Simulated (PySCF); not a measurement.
A GIAO shielding run with PySCF 2.14.0 with density-fitted response routines (density fitting, non-relativistic, gas phase) on `C1=C([N+](=O)[O-])OC=C1`, C₄H₃NO₃:

```
$ OMP_NUM_THREADS=1 python probes_run.py task.json out

{"job": {"kind": "nmr", "xc": "B97-2", "basis": "pcSseg-2", "pop": false}, "charge": 0, "multiplicity": 1}
O      2.466859    -0.820061    -1.108409
N      1.992062     0.010892    -0.366194
O      2.600060     0.894383     0.206768
C      0.587828    -0.030901    -0.127749
C     -0.199958     0.767643     0.636478
C     -1.509936     0.248923     0.476707
C     -1.395722    -0.811672    -0.366784
O     -0.116418    -0.991047    -0.742751
H      0.131064     1.605961     1.225693
H     -2.418214     0.613450     0.928222
H     -2.106836    -1.509638    -0.776508
```

Hardware: 1 thread of an Arm Neoverse V1, shared host. The job also computes ring-centre shieldings.

**Question.** How large is the calculation?

**Answer.** 58 electrons, 330 basis functions and 882 auxiliary functions.

**Question.** How long does it take, and how much memory does it need?

**Answer.** 46 s of wall time, with 15 SCF cycles and 5 response iterations; peak memory 1.4 GiB. Times on a shared host scatter by some tens of per cent.

**Question.** And these other runs on the same molecule and hardware: GIAO shielding at KT3/pcSseg-2; GIAO shielding at PBE0/pcSseg-2; GIAO shielding at wB97X-D/pcSseg-2?

**Answer.** KT3/pcSseg-2: 330 functions, 71 s; PBE0/pcSseg-2: 330 functions, 50 s; wB97X-D/pcSseg-2: 330 functions, 62 s.
